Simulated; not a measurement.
Values are calculated unless marked as measured or tabulated.
Species: At3+. Configuration: [Hg] 6p2. Level of theory: Dirac Kohn-Sham, PBE, spin-unpolarised, spherical densities, finite nucleus; open shells fill j = l - 1/2 first; Fermi nuclear charge, rms radius 5.5391 fm (a radial shooting solver on a logarithmic mesh with Libxc functionals).

Unscreened Slater integrals over Kohn-Sham orbitals (cm^-1). Large and small components are both included. Empty in this configuration: 6p3/2.

| integral | value |
|---|---|
| F0(6p1/2,6p1/2) | 93361 |
| F0(6p1/2,6s1/2) | 99033 |
| G1(6p1/2,6s1/2) | 67364 |
| F0(6p1/2,5d5/2) | 112270 |
| G3(6p1/2,5d5/2) | 15179 |
| F0(6p1/2,5d3/2) | 112830 |
| G1(6p1/2,5d3/2) | 16277 |
| F0(6p1/2,6p3/2) | 88529 |
| G2(6p1/2,6p3/2) | 47030 |
| F0(6s1/2,6s1/2) | 106300 |
| F0(6s1/2,5d5/2) | 124700 |
| G2(6s1/2,5d5/2) | 25582 |
| F0(6s1/2,5d3/2) | 125480 |
| G2(6s1/2,5d3/2) | 23316 |
| F0(6s1/2,6p3/2) | 93029 |
| G1(6s1/2,6p3/2) | 56242 |
| F0(5d5/2,5d5/2) | 174800 |
| F2(5d5/2,5d5/2) | 92186 |
| F4(5d5/2,5d5/2) | 62074 |
| F0(5d5/2,5d3/2) | 177520 |
| F2(5d5/2,5d3/2) | 93534 |
| G2(5d5/2,5d3/2) | 93346 |
| G4(5d5/2,5d3/2) | 62889 |
| F0(5d5/2,6p3/2) | 103130 |
| F2(5d5/2,6p3/2) | 33804 |
| G1(5d5/2,6p3/2) | 11503 |
| G3(5d5/2,6p3/2) | 10453 |
| F0(5d3/2,5d3/2) | 180400 |
| F2(5d3/2,5d3/2) | 95140 |
| F0(5d3/2,6p3/2) | 103570 |
| F2(5d3/2,6p3/2) | 32807 |
| G1(5d3/2,6p3/2) | 10294 |
| G3(5d3/2,6p3/2) | 9617.3 |
| F0(6p3/2,6p3/2) | 84601 |
| F2(6p3/2,6p3/2) | 46583 |

Timing: the run behind this took 0.18 s of wall time on one thread (processor not recorded).
